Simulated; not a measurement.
Reactions of ClH7N2SSi2, SMILES `N[SiH2]S[SiH](N)Cl`.

Program: an electronic-structure code. Geometries: PBE0-D4/def2-TZVP. ΔE: electronic, gas phase. CCSD(T)/CBS is the MP2 limit (def2-TZVPP, def2-QZVPP) plus CCSD(T) − MP2 in def2-TZVPP, frozen cores. This one scheme is used for every species. DFT in def2-TZVPP. For Ge outer-core shells are correlated without core-valence functions, which leaves a few kJ/mol of doubt a bond. Scalar relativity is left out up to krypton. One conformer a species, not always the lowest.

| reaction | CCSD/CBS(def2) (eV) | ωB97M-V (eV) | B2PLYP (eV) |
| --- | --- | --- | --- |
| `N[SiH2]S[SiH](N)Cl` + HCl → `N[SiH](Cl)Cl` + `N[SiH2]S` | -0.28 | -0.23 | -0.32 |
| `N[SiH2]S[SiH](N)Cl` + `N[Si](O)(O)O` → `N[SiH2]O[Si](N)(O)O` + `N[SiH](S)Cl` | -0.57 | -0.53 | -0.59 |
| `N[SiH2]S[SiH](N)Cl` + `N[SiH2]F` → `N[Si@H](Cl)[Si@@H](N)F` + `N[SiH2]S` | 0.92 | 0.98 | 0.90 |
| `N[SiH2]S[SiH](N)Cl` + NH₃ → `N[SiH](N)Cl` + `N[SiH2]S` | 0.04 | 0.10 | 0.01 |
| `N[SiH2]S[SiH](N)Cl` + `[AlH2][SH]` → `N[SiH2][S][AlH2]` + `N[SiH](S)Cl` | 0.02 | 0.06 | 0.01 |
| `N[SiH2]S[SiH](N)Cl` + `BC` → `BC[SiH](N)Cl` + `N[SiH2]S` | 0.56 | 0.60 | 0.56 |
| `N[SiH2]S[SiH](N)Cl` + `CC=O` → `CC(=O)[SiH2]N` + `N[SiH](S)Cl` | 0.95 | 0.98 | 0.92 |
| `N[SiH2]S[SiH](N)Cl` + `[OH][GeH3]` → `N[SiH2][O][GeH3]` + `N[SiH](S)Cl` | -0.53 | -0.45 | -0.56 |
| `N[SiH2]S[SiH](N)Cl` + `N[SiH](O)O` → `N[SiH2]O[SiH](N)O` + `N[SiH](S)Cl` | -0.58 | -0.54 | -0.59 |
| `N[SiH2]S[SiH](N)Cl` + `OBCl` → `N[SiH2]B(O)Cl` + `N[SiH](S)Cl` | 1.06 | 1.12 | 1.05 |

(1) Give the CCSD(T)/CBS values in the same order. (An estimate is asked.)

Largest T1 diagnostic: 0.014, for `CC=O`.

Results:

(1) The program gave: -0.23, -0.53, 0.94, 0.10, 0.04, 0.59, 0.97, -0.47, -0.54, 1.08 eV.

Wall times of runs on species here (2 to 15 atoms): PBE0-D4/def2-TZVPP single point (23 runs), 0.2 to 5.5 s each on 2 to 4 threads, plus one NVIDIA H100 GPU for 4 of the runs; PBE0-D4/def2-TZVP vibrational analysis (15 runs), 1.5 s to 3.6 min each on 2 to 4 threads. They ran on various AMD EPYC, Arm Neoverse and Intel Xeon processors (where recorded). Some hosts and some GPUs were shared, and the program was a development build.
